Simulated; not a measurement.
Program: an electronic-structure code. Geometries: PBE0-D4/def2-TZVP. ΔE: electronic, gas phase. CBS: MP2 limit from def2 TZ/QZ plus the TZ coupled-cluster correction, frozen cores. This one scheme is used for every species. DFT in def2-TZVPP. def2 core potentials past Kr. For Sn outer-core shells are correlated without core-valence functions, which leaves a few kJ/mol of doubt a bond. One conformer a species, not always the lowest.

Reaction (cleavage of the B–Si bond): `B[SiH](Cl)[SnH3]` + `N=C=O` → `BN=C=O` + `Cl[SiH2][SnH3]`

`B[SiH](Cl)[SnH3]`:

Z-matrix (Å, degrees):
```
Sn
Si 1 2.853
B 1 2.483 2 40.4
H 1 1.709 2 101.5 3 116.0
H 1 1.702 2 132.1 3 -12.8
H 1 1.710 2 95.2 3 -133.7
Cl 2 2.041 1 107.9 3 121.7
H 2 1.483 1 99.5 3 -127.2
H 3 1.199 1 95.8 2 114.4
H 3 1.193 1 101.1 2 -120.3
```

`N=C=O`:

Cartesian coordinates in Å:
```
N -0.006 -0.069 -0.763
C -0.191 0.220 0.396
O -0.467 0.587 1.462
H 0.664 -0.739 -1.095
```

`BN=C=O`:

Cartesian coordinates in Å:
```
B 0.143 -0.434 -0.985
N -0.160 -0.088 0.342
C -0.214 0.556 1.348
O -0.303 1.125 2.358
H 0.740 0.342 -1.670
H -0.207 -1.500 -1.393
```

`Cl[SiH2][SnH3]`:

Cartesian coordinates in Å:
```
Cl 1.442 0.469 2.248
Si 0.000 0.955 0.853
Sn -0.110 -0.884 -0.929
H -1.290 1.100 1.573
H 0.369 2.268 0.266
H -0.496 -2.377 -0.202
H -1.308 -0.511 -2.088
H 1.394 -1.021 -1.720
```

```json
{"level": "ωB97M-V", "ΔE (kcal/mol)": "-29.7"}
{"level": "BHLYP", "ΔE (kcal/mol)": "-38.1"}
{"level": "CCSD(T)/def2-TZVPP", "ΔE (kcal/mol)": "-29.1"}
{"level": "MP2/CBS(def2)", "ΔE (kcal/mol)": "-28.1"}
```

What does CCSD(T)/CBS give? (An estimate is asked.)

The calculation gave: -28.7 kcal/mol. The listed levels differ from it by -1.0, -9.4, -0.4, 0.6 kcal/mol.

Largest T1 diagnostic among the species: 0.018.

From r2SCAN to r2SCAN0 (25 % exact exchange), in def2-TZVPP and without D4, ΔE moves by −2.5 kcal/mol. At CCSD(T), def2-SVP lies −5.0 kcal/mol from the extrapolated value and def2-TZVPP −0.4 kcal/mol. The D4 term adds +1.8 kcal/mol with B3LYP and +1.0 kcal/mol with PBE0; it sums over pairs of atoms, weighted by their polarisabilities, and B3LYP, whose exchange is more repulsive, gets the larger term.

B3LYP here is the variant with VWN-RPA as its local correlation; programs differ in this.

CCSD(T)/CBS has its own doubt, a few kJ/mol and more with outer-core shells, so smaller differences from it don't rank the levels.

Wall times of runs on species here (4 to 10 atoms): PBE0-D4/def2-TZVPP single point (4 runs), 1.1 to 3.8 s each; CCSD(T)/def2-SVP single point (4 runs), 0.55 to 4 s each; B97M-V/def2-TZVPP single point (4 runs), 3.7 to 14 s each; PBE0-D4/def2-TZVP relaxation (4 runs), 13 s to 3 min each; CCSD(T)/def2-TZVPP single point (4 runs), 3.2 s to 2.1 min each; PBE0-D4/def2-TZVP vibrational analysis (4 runs), 16 s to 2.3 min each. They ran on 2 to 4 threads of various AMD EPYC and Arm Neoverse processors (where recorded). Some hosts were shared, so the times are rough. The program was a development build.
